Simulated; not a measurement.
The numbers below are computed, except where a source is named.
Neutral francium, 87 electrons, occupied as [Rn] 7p1 (not the ground configuration).

Code: a radial shooting solver on a logarithmic mesh with Libxc functionals. Model: scalar-relativistic Kohn-Sham, PBE, spin-polarised, spherical densities, finite nucleus; open shells are filled with parallel spins first (spin-orbit coupling, left out, can overturn this in heavy ions); Fermi nuclear charge, rms radius 5.6951 fm.

Energy parts (Ry):
total: -48496.6907
kinetic: 55784.4774
electron-nucleus: -121765.9160
Hartree: 18340.1578
exchange-correlation: -855.4098

Orbitals (lengths in bohr, moments of r in powers of bohr):
orbital  occ.  eigenvalue (Ry)       <r^4>   <1/r>
1s up       1        -7446.165   2.625e-07   111.3
1s down     1        -7446.164   2.625e-07   111.3
2s up       1        -1362.434  0.00003691   26.21
2s down     1        -1362.434  0.00003691   26.21
2p up       3        -1152.274  0.00003194   22.50
2p down     3        -1152.273  0.00003194   22.50
3s up       1        -336.1705    0.001310   9.697
3s down     1        -336.1705    0.001310   9.697
3p up       3        -276.9056    0.001506   8.639
3p down     3        -276.9055    0.001506   8.639
3d up       5        -220.8892    0.001158   8.065
3d down     5        -220.8892    0.001158   8.065
4s up       1        -81.40907     0.02746   4.207
4s down     1        -81.40900     0.02746   4.207
4p up       3        -62.00103     0.03737   3.747
4p down     3        -62.00095     0.03737   3.747
4d up       5        -40.92876     0.04835   3.380
4d down     5        -40.92867     0.04835   3.380
4f up       7        -18.05534     0.06421   3.019
4f down     7        -18.05525     0.06421   3.019
5s up       1        -16.38875      0.5596   1.840
5s down     1        -16.38854      0.5596   1.840
5p up       3        -10.65781      0.9429   1.588
5p down     3        -10.65761      0.9429   1.588
5d up       5         -4.34191       2.343   1.272
5d down     5         -4.34156       2.342   1.272
6s up       1         -2.19491       17.83  0.7373
6s down     1         -2.19350       17.80  0.7374
6p up       3         -1.00069       50.77  0.5690
6p down     3         -0.99827       50.50  0.5696
7p up       1         -0.10343        7269  0.1513

The highest occupied level is 7p up at -1.407 eV. The spin density at the nucleus is -0.3317 e/bohr^3 (1s -0.0270, 2s 0.0085, 3s 0.0095, 4s 0.0053, 5s 0.0208, 6s -0.3487). The electron density at the nucleus is 4.459e+06 e/bohr^3 (large components only). Summed over all electrons, <r^2> = 135.2 bohr^2, which gives a Langevin (diamagnetic) susceptibility term of -107 x 10^-6 cm^3/mol. The density falls to 0.001 e/bohr^3 at r = 4.35 bohr. Spin moment in Bohr magnetons: 1.

The run behind this took 0.35 s of wall time on one thread (processor not recorded).
